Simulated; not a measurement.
The geometry has D2d symmetry (within 0.05 Å) and had no frequency check at the DFT level, so a distortion to lower symmetry isn't ruled out.

Cartesian coordinates (Å):
```xyz
77

Ge    -0.0001     0.0001     0.0000
Ge    -1.4197    -1.4173     1.4197
Ge    -1.4273     1.4190    -1.4105
Ge     1.4180    -1.4295    -1.4089
Ge     1.4289     1.4279     1.3996
Ge    -2.8562    -2.8585     0.0341
Ge    -2.8460    -0.0187    -2.8165
Ge    -2.8271     0.0221     2.8352
Ge    -2.8525     2.8622    -0.0152
Ge    -0.0206    -2.8414    -2.8208
Ge     0.0172    -2.8202     2.8421
Ge     0.0018     2.8196    -2.8430
Ge     0.0016     2.8413     2.8213
Ge     2.8528    -2.8622    -0.0127
Ge     2.8274    -0.0027    -2.8350
Ge     2.8457    -0.0008     2.8165
Ge     2.8558     2.8589    -0.0063
Ge    -4.2507    -1.5329    -1.4913
Ge    -4.2387     1.5368     1.5179
Ge    -1.5302    -4.2496    -1.4942
Ge    -1.5390    -1.5336    -4.2369
Ge    -1.5099     1.5361     4.2471
Ge    -1.5150     4.2515     1.5048
Ge     1.5265    -4.2400     1.5275
Ge     1.5361    -1.5026     4.2485
Ge     1.5111     1.5010    -4.2587
Ge     1.5209     4.2378    -1.5381
Ge     4.2488    -1.5266     1.5028
Ge     4.2407     1.5204    -1.5292
H     -3.7514     0.8869    -3.7139
H     -3.7279    -0.8824     3.7384
H      0.8844    -3.7448    -3.7209
H     -0.8889    -3.7158     3.7489
H     -0.9091     3.7161    -3.7440
H      0.9136     3.7435     3.7154
H      3.7272    -0.9152    -3.7311
H      3.7522     0.9105     3.7070
H     -4.9308    -2.5247    -2.4880
H     -5.3862    -0.7762    -0.7464
H     -5.3777     0.7798     0.7786
H     -4.9141     2.5284     2.5180
H     -2.5229    -4.9318    -2.4884
H     -0.7692    -5.3835    -0.7512
H     -2.5357    -2.5311    -4.9051
H     -0.7897    -0.7817    -5.3707
H     -2.5016     2.5354     4.9202
H     -0.7552     0.7840     5.3771
H     -2.5005     4.9346     2.5055
H     -0.7577     5.3847     0.7568
H      0.7657    -5.3807     0.7947
H      2.5194    -4.9130     2.5278
H      0.7867    -0.7401     5.3751
H      2.5311    -2.4955     4.9260
H      0.7547     0.7399    -5.3816
H      2.5032     2.4935    -4.9412
H      0.7661     5.3793    -0.8003
H      2.5081     4.9100    -2.5447
H      4.9277    -2.5117     2.5068
H      5.3851    -0.7765     0.7524
H      5.3789     0.7676    -0.7843
H      4.9172     2.5036    -2.5368
C     -3.9784    -3.9840     1.2267
H     -4.6322    -4.6421     0.6223
H     -4.6062    -3.3354     1.8681
H     -3.3278    -4.6076     1.8702
C      3.9854     3.9941     1.1699
H      4.6161     3.3508     1.8138
H      3.3388     4.6240     1.8113
H      4.6364     4.6461     0.5561
C     -3.9812     3.9896    -1.1997
H     -4.6134     3.3421    -1.8380
H     -3.3343     4.6135    -1.8465
H     -4.6310     4.6474    -0.5906
C      3.9735    -3.9977    -1.1970
H      3.3221    -4.6273    -1.8339
H      4.6286    -4.6501    -0.5879
H      4.5999    -3.3546    -1.8452
```
Charge 0, multiplicity 1.

Task: What total energy, dipole moment, vertical ionisation energy (Delta-SCF), LUMO and HOMO does PBE-D3(BJ)/def2-SVP run with an electronic-structure code give?

Result: 
| Quantity | Result |
|---|---|
| total energy | -60395.8842 Ha |
| dipole moment | 0.00 D |
| vertical ionisation energy (Delta-SCF) | 7.01 eV |
| LUMO | -1.89 eV |
| HOMO | -5.75 eV |
